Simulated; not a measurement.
`CC/C=[CH]/[AlH2]` + `O[SiH](O)F` → `CO[SiH](O)F` + `C/C=[CH]/[AlH2]`  (substitution at a C–C bond)

Program: an electronic-structure code. Geometries: PBE0-D4/def2-TZVP. ΔE: electronic, gas phase. CBS: MP2 limit from def2 TZ/QZ plus the TZ coupled-cluster correction, frozen cores. This one scheme is used for every species. Double bonds are as drawn, so ΔE can hold a change between cis and trans. DFT in def2-TZVPP. Each species was taken in one conformer, which may not be the lowest.

Is it downhill or uphill in electronic energy at CCSD(T)/CBS, and by how much? (Best estimate.)

Computed: Uphill: ΔE = +0.60 eV.

What do these levels give: PBE-D4, PBE0-D4, ωB97M-V, PBE, r2SCAN, PBE0, MP2/def2-TZVPP, SCS-MP2/def2-TZVPP, CCSD(T)/def2-TZVPP, MP2/def2-QZVPP, SCS-MP2/def2-QZVPP, CCSD/CBS(def2)? (An estimate is asked.)

The calculation gave: PBE-D4 0.54, PBE0-D4 0.56, ωB97M-V 0.55, PBE 0.53, r2SCAN 0.54, PBE0 0.55, MP2/def2-TZVPP 0.64, SCS-MP2/def2-TZVPP 0.58, CCSD(T)/def2-TZVPP 0.58, MP2/def2-QZVPP 0.65, SCS-MP2/def2-QZVPP 0.59, CCSD/CBS(def2) 0.59 eV.

Largest T1 diagnostic among the species: 0.011.

In def2-TZVPP, CCSD(T) changes the Hartree–Fock value by +0.12 eV (the triples alone add +0.01 eV) and MP2 changes it by +0.18 eV.

Wall times of runs on species here: CCSD(T)/def2-TZVPP single point (4 runs), 2.9 s to 5.4 min each. They ran on 2 to 4 threads of Arm Neoverse V1 or Arm Neoverse V2 (where recorded), plus one NVIDIA H100 GPU for one of the runs. Some shared hosts and GPUs; development build.
